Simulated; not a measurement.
Th LVI, configuration [Ar] 3d10 4s2 4p5 (the NIST ground configuration). Calculated with a radial shooting solver on a logarithmic mesh with Libxc functionals: scalar-relativistic Kohn-Sham, exchange-only LDA, spin-polarised, spherical densities, point nucleus; open shells are filled with parallel spins first (spin-orbit coupling, left out, can overturn this in heavy ions). Some entries of the table are withheld. Estimate them.

orbital  occ.  eigenvalue (eV)  r(max) (bohr)  <r> (bohr)
1s up       1        -113050.1       0.008444     0.01409
1s down     1        -113048.6       0.008444     0.01409
2s up       1        -23445.75        0.04992     0.05914
2s down     1        -23444.81        0.04992     0.05914
2p up       3        -20119.53        0.04241     0.05480
2p down     3        -20118.27        0.04241     0.05480
3s up       1        -8030.505         0.1402      0.1507
3s down     1        -8029.142         0.1402      0.1506
3p up       3        -7094.062            (1)         (2)
3p down     3        -7092.554            (3)         (4)
3d up       5        -6287.936         0.1155      0.1388
3d down     5        -6286.562         0.1155      0.1388
4s up       1        -3840.544         0.2966      0.3001
4s down     1        -3835.546         0.2965      0.3001
4p up       3        -3491.627         0.3098      0.3126
4p down     2        -3486.619         0.3098      0.3126

Answer. 
(1) 3p up r(max) (bohr): 0.1420
(2) 3p up <r> (bohr): 0.1536
(3) 3p down r(max) (bohr): 0.1421
(4) 3p down <r> (bohr): 0.1536

Run time: the calculation behind this took 0.19 s of wall time on one thread (processor not recorded).
